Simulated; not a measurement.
`C[Si](O)(Cl)Cl` + HI → `C[Si](Cl)(Cl)I` + H₂O at 298.15 K and 1 bar (ligand exchange at the Si–O bond).

Gas-phase electronic energies from the program, PBE0-D4/def2-TZVP geometries. CBS: MP2 limit from def2 TZ/QZ plus the TZ coupled-cluster correction, frozen cores. This one scheme is used for every species. Elements past krypton have def2 core potentials. For I outer-core shells are correlated without core-valence functions, which leaves a few kJ/mol of doubt a bond. One conformer a species, not always the lowest.

```csv
species,CCSD(T)/CBS energy (Eh),H − E (kJ/mol),S (J/(mol·K))
`C[Si](O)(Cl)Cl`,-1324.45331,166.5,356.8
HI,-298.03592,22.7,206.5
`C[Si](Cl)(Cl)I`,-1546.10079,131.9,379.3
H₂O,-76.37941,66.4,188.7
```

H − E and S are ideal-gas, rigid-rotor, harmonic terms from PBE0-D4/def2-TZVP, for one conformer and one mirror image of each species. 1 Eh = 2625.50 kJ/mol, R = 8.31446 J/(mol·K).

By hand: ΔE, ΔH, ΔS and ΔG.

ΔE = (-1546.10079) + (-76.37941) − (-1324.45331) − (-298.03592) = 0.00903 Eh = 23.7 kJ/mol. Δ(H − E) = 131.9 + 66.4 − 166.5 − 22.7 = 9.1, so ΔH = 32.8 kJ/mol. ΔS = 379.3 + 188.7 − 356.8 − 206.5 = 4.7 J/(mol·K). ΔG = 32.8 − 298.15 × (4.7)/1000 = 31.4 kJ/mol.

By hand: the equilibrium constant, and the temperature at which ΔG would vanish if ΔH and ΔS stayed fixed.

log₁₀ K = −ΔG/(RT ln 10) = -5.5. ΔG = 0 at ΔH/ΔS = 6979 K, far beyond where these terms or the molecules hold.

The number of gas molecules stays the same, so ΔS is small and ΔH decides. A doubt of 5 kJ/mol in ΔE shifts log₁₀ K by 0.9 here. Other conformers and mirror images would add mixing entropy, several J/(mol·K) or more a flexible species. These are equilibria of isolated gas molecules and say nothing of rates. Largest T1 diagnostic: 0.010 (customary marks: 0.02 for closed shells, 0.045 for open ones).

Wall times of runs on species here (2 to 9 atoms): PBE0-D4/def2-TZVP relaxation (4 runs), 0.8 to 28 s each; PBE0-D4/def2-TZVP vibrational analysis (4 runs), 0.8 s to 2.1 min each. They ran on 2 to 4 threads of Arm Neoverse V1 or Intel Xeon Platinum 8581C (where recorded). Some hosts were shared with other jobs. The program was a development build.
